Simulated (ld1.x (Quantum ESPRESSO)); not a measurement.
## An odd input for ld1.x (Quantum ESPRESSO) 7.5 (Pa)

Command:

```bash
ld1.x < Pa.in > Pa.out
```

Input:

```
&input
   title='Pa', zed=91., rel=1, dft='PBE', iswitch=3,
   config='[Rn] 5f2 6d1 7s2 7p0',
   nld=4, rlderiv=4.55, eminld=-5.0, emaxld=5.0, deld=0.02
 /
 &inputp
   pseudotype=3, lpaw=.true., tm=.true., lloc=-2, rcloc=4.00,
   nlcc=.true., new_core_ps=.true., rcore=0.80,
   which_augfun='PSQ', rmatch_augfun=1.00,
   file_pseudopw='Pa.UPF', file_wfcaegen='ae.wfc', file_wfcncgen='nc.wfc', file_beta='beta', file_chi='chi', file_wfcusgen='us.wfc'
 /
8
6S  1  0   2.00   0.00  2.00  2.70  0.0
7S  2  0   2.00   0.00  2.00  2.70  0.0
6P  2  1   6.00   0.00  2.90  3.45  0.0
7P  3  1   0.00   0.00  2.90  3.45  0.0
6D  3  2   1.00   0.00  3.55  4.20  0.0
6D  3  2   0.00   0.35  3.55  4.20  0.0
5F  4  3   2.00   0.00  0.90  1.10  0.0
5F  4  0   0.00   1.20  0.90  1.10  0.0
 &test
   configts(1)='5f2 6s2 6p6 6d1 7s2 7p0'
 /
```

Output:

```
Program LD1 v.7.5

 %%%%%%%%%%%%%%%%%%%%%%%%%%%%%%%%%%%%%%%%%%%%%%%%%%%%%%%%%%%%%%%%%%%%%%%%%%%%%%
     Error in routine read_psconfig (8):
     ps-label wrong?
 %%%%%%%%%%%%%%%%%%%%%%%%%%%%%%%%%%%%%%%%%%%%%%%%%%%%%%%%%%%%%%%%%%%%%%%%%%%%%%

     stopping ...
```

Q: This input was made by a single change from one that runs to its end. What was changed?

A: The change: angular momentum of 5F typed wrongly. The program refuses the input: "read_psconfig: ps-label wrong?".
